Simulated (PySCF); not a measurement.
C2H4FNOSi, SMILES C[Si@@H](F)OC#N.

The structure is a stationary point at PBE0-D3(BJ)/def2-SVP. The structure was generated by enumeration; whether it is a known compound was not checked. The values are those of a single conformer.

Two levels are set side by side: PBE/def2-TZVP (PySCF) and r2SCAN/def2-TZVP (PySCF). Same geometry, gas phase. Differences are taken from unrounded values.

| quantity | r2SCAN |
|---|---|
| orbital gap (eV) | 7.18 |
| highest occupied level (eV) | -7.64 |
| lowest empty level (eV) | -0.46 |
| dipole moment (D) | 5.77 |
| mean polarisability (bohr³) | 53.8 |

Problem. What does PBE give, and how far is it from r2SCAN? (An estimate is asked for; the answer gives what the named calculation found.)

Solution. 
```csv
quantity,PBE,PBE minus r2SCAN
orbital gap (eV),6.47,-0.71
highest occupied level (eV),-7.34,0.30
lowest empty level (eV),-0.87,-0.41
dipole moment (D),5.67,-0.10
mean polarisability (bohr³),55.6,1.8
```

Rough cost on one machine, each run with all the roots and properties that it gave: r2SCAN against PBE about 4 times.
